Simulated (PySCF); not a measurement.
An unknown is described by computed data only.

Formula: C2H8GaN.

| Item | Value |
| --- | --- |
| Dipole | 0.64 D [CAM-B3LYP/def2-SVPD] |
| Couplings | largest of the computed one-bond spin–spin couplings (means over like bonds): 13C–1H +126.7 (×6), 15N–13C -4.6 (×2) Hz [PBE/pcJ-1 (pcSseg-1 on Ga), spin–dipole term left out for some pairs] |
| 13C NMR | chemical shifts (computed TMS as zero) by class: 46.2 (2 C) ppm [GIAO B3LYP/pcSseg-1 (pcSseg-2 on Ga)] |
| XPS | C1s 291.3 (×2), N1s 404.0 eV [ΔSCF SCAN, pcX-2 on the ionised atom, pcseg-1 elsewhere, spin-free X2C] |
| Rotational structure | rotational constants A, B, C: 8.832, 2.945, 2.272 GHz [PBE0-D3(BJ)/def2-SVP] |
| Triplet | lowest triplet excitation (Tamm–Dancoff): 3.83 eV [TDA CAM-B3LYP/def2-SVPD] |

Electronic properties: PySCF, gas phase, density fitting. Levels stand in brackets. Geometry: PBE0-D3(BJ)/def2-SVP; no solvent, vibrations or thermal averaging. The calculation (core ionisation apart) is non-relativistic and has no spin–orbit coupling, an omission that weighs most on gallium. Each NMR value is the plain mean over a class of atoms that symmetry, rotation or inversion makes alike.

Task: What is the compound? Reason from the data.

Result: 2 carbons fall into 1 class: carbon bonded to N and 3 H (46.2 ppm, 2 C). The couplings run between: +126.7 Hz, carbon bonded to N and 3 H and its hydrogen (with 5 like pairs); -4.6 Hz, nitrogen bonded to 2 C and Ga and carbon bonded to N and 3 H (with 1 like pair). The core levels belong to: C1s 291.3 eV, carbon bonded to N and 3 H; N1s 404.0 eV, nitrogen bonded to 2 C and Ga. No core level of Ga was computed. The optimised geometry has point group C2v and is an asymmetric top. Structure: `[GaH2][N](C)C` (GaH2(NMe2)). The assignments are read from this structure; whether some other isomer fits the data as well wasn't checked.

Time and hardware: 5 timed runs behind this (inputs of 12 atoms) needed 15 to 34 s of wall time each (median 26 s), on one thread of Arm Neoverse V1. Of these: B3LYP/pcSseg-1 Ga:pcSseg-2 NMR shielding, 15 s; PBE/pcJ-1 Ga:pcSseg-1 indirect spin-spin coupling, 26 s; TDDFT CAM-B3LYP/def2-SVPD, 32 s; PBE0-D3(BJ)/def2-SVP geometry optimisation, 34 s. The times give a sense of scale, and aren't a controlled comparison. The hosts were shared with other jobs.
